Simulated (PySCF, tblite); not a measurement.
Isomers of C4H9FOSi2, one GFN2-xTB conformer each. Single-point energies are computed at PBE0/pcSseg-1 (PySCF, gas phase, no added dispersion term), electronic only.

Question: Rank them by PBE0/pcSseg-1 energy, lowest first (kcal/mol).
A. `[O:1]=[CH:2][SiH2:3][CH2:4]/[C:5]([SiH3:6])=[CH:7]\[F:8]` with O1–C2–Si3–C4 -9°, C2–Si3–C4–C5 43°, Si3–C4–C5–Si6 -96°
B. `[CH3:1][O:2][C:3]1=[C:4]([CH3:5])[Si@@H:6]([F:7])[SiH2:8]1` with C1–O2–C3–C4 -179°
C. `[CH3:1][C@H:2]1[O:3][C:4]([SiH3:5])=[C:6]1[SiH2:7][F:8]` with C4–C6–Si7–F8 -4°
D. `[CH2:1]=[CH:2][Si@H:3]([F:4])[C:5](=[CH2:6])[O:7][SiH3:8]` with C1–C2–Si3–F4 165°, C2–Si3–C5–C6 117°, Si3–C5–O7–Si8 169°
E. `[O:1]=[C:2](/[CH:3]=[CH:4]/[F:5])[SiH2:6][CH2:7][SiH3:8]` with O1–C2–C3–C4 4°, O1–C2–Si6–C7 91°, C2–Si6–C7–Si8 59°

Answer: D (0.0), B (7.5), C (22.5), E (44.3), A (55.8).

As drawn, the lowest has an Si–O bond and an Si–F bond, which the highest lacks; the highest has a C=O bond, which the lowest lacks. GFN2-xTB itself gives, in the same order: 0.0, 30.0, 17.8, 70.8, 75.4. Both levels put the same isomer lowest; measured from each level's own lowest isomer, the values differ by up to 26.5 kcal/mol (O=C(/C=C/F)[SiH2]C[SiH3]: 70.8 against 44.3).

Q: Which frontier levels, dipoles and rotational constants go with these structures?

A: 
```json
{"SMILES": "C=C[Si@H](F)C(=C)O[SiH3]", "HOMO (eV, PBE0/pcSseg-1)": "-7.26", "LUMO (eV)": "-0.67", "dipole (D)": "2.03", "A, B, C (MHz)": "2045, 908.5, 675.4"}
{"SMILES": "COC1=C(C)[Si@@H](F)[SiH2]1", "HOMO (eV, PBE0/pcSseg-1)": "-6.83", "LUMO (eV)": "-0.29", "dipole (D)": "2.52", "A, B, C (MHz)": "2156, 1028, 755.1"}
{"SMILES": "C[C@H]1OC([SiH3])=C1[SiH2]F", "HOMO (eV, PBE0/pcSseg-1)": "-6.90", "LUMO (eV)": "-0.74", "dipole (D)": "1.86", "A, B, C (MHz)": "1393, 1256, 698.8"}
{"SMILES": "O=C(/C=C/F)[SiH2]C[SiH3]", "HOMO (eV, PBE0/pcSseg-1)": "-6.99", "LUMO (eV)": "-2.10", "dipole (D)": "1.71", "A, B, C (MHz)": "1732, 769.2, 593.2"}
{"SMILES": "O=C[SiH2]C/C([SiH3])=C\\F", "HOMO (eV, PBE0/pcSseg-1)": "-6.96", "LUMO (eV)": "-1.66", "dipole (D)": "2.03", "A, B, C (MHz)": "1424, 1316, 843.1"}
```

Q: What happens when harmonic zero-point energies from GFN2-xTB frequencies are added?

A: 
```json
{"SMILES": "C=C[Si@H](F)C(=C)O[SiH3]", "ZPE (kcal/mol)": "70.5", "electronic (kcal/mol)": "0.0", "with ZPE (kcal/mol)": "0.0"}
{"SMILES": "COC1=C(C)[Si@@H](F)[SiH2]1", "ZPE (kcal/mol)": "73.3", "electronic (kcal/mol)": "7.5", "with ZPE (kcal/mol)": "10.2"}
{"SMILES": "C[C@H]1OC([SiH3])=C1[SiH2]F", "ZPE (kcal/mol)": "70.6", "electronic (kcal/mol)": "22.5", "with ZPE (kcal/mol)": "22.6"}
{"SMILES": "O=C(/C=C/F)[SiH2]C[SiH3]", "ZPE (kcal/mol)": "68.7", "electronic (kcal/mol)": "44.3", "with ZPE (kcal/mol)": "42.5"}
{"SMILES": "O=C[SiH2]C/C([SiH3])=C\\F", "ZPE (kcal/mol)": "68.9", "electronic (kcal/mol)": "55.8", "with ZPE (kcal/mol)": "54.2"}
```

The zero-point energies span 4.6 kcal/mol. The order is unchanged.

Wall-clock times with 17 atoms in the input: PBE0/pcSseg-1 NMR shielding in PySCF (5 runs), 39 to 92 s each. They ran on one thread of various Arm Neoverse and Intel Xeon processors. The times give a sense of scale. The hosts were shared with other jobs, which can slow a run.
